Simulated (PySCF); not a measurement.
B(Cl)2(Me)(OH2) (CH5BCl2O), SMILES CB(Cl)Cl.O (of its parts, which are bonded in the computed structure), neutral, multiplicity 1.

Geometry: B3LYP-D3(BJ)/def2-SVP. The structure was generated by enumeration; whether it is a known compound was not checked.

Two levels are set side by side: TDDFT-PBE/def2-SVPD (PySCF) and TDDFT-PBE0/def2-SVPD (PySCF). Vertical, same geometry. The lowest singlet is HOMO→LUMO 100 % with PBE and HOMO→LUMO 99 % with the other functional; states are paired by order. Differences are taken from unrounded values.

```csv
quantity,TDDFT-PBE0
lowest singlet excitation (eV),6.67
lowest triplet excitation (TDA) (eV),6.60
first bright state (f over 0.05) (eV),7.55
its oscillator strength,0.11
```

Q: What does TDDFT-PBE give, and how far is it from TDDFT-PBE0? (An estimate is asked for; the answer gives what the named calculation found.)

A: 
```json
[
 {"quantity": "lowest singlet excitation (eV)", "TDDFT-PBE": "5.63", "TDDFT-PBE minus TDDFT-PBE0": "-1.04"},
 {"quantity": "lowest triplet excitation (TDA) (eV)", "TDDFT-PBE": "5.58", "TDDFT-PBE minus TDDFT-PBE0": "-1.02"},
 {"quantity": "first bright state (f over 0.05) (eV)", "TDDFT-PBE": "6.56", "TDDFT-PBE minus TDDFT-PBE0": "-0.98"},
 {"quantity": "its oscillator strength", "TDDFT-PBE": "0.08", "TDDFT-PBE minus TDDFT-PBE0": "-0.03"}
]
```

A lower first singlet is the usual sign of a functional without exact exchange. Differences between two approximate levels are no errors against the true value.

Rough cost on one machine, each run with all the roots and properties that it gave: TDDFT-PBE0 against TDDFT-PBE about 4 times.
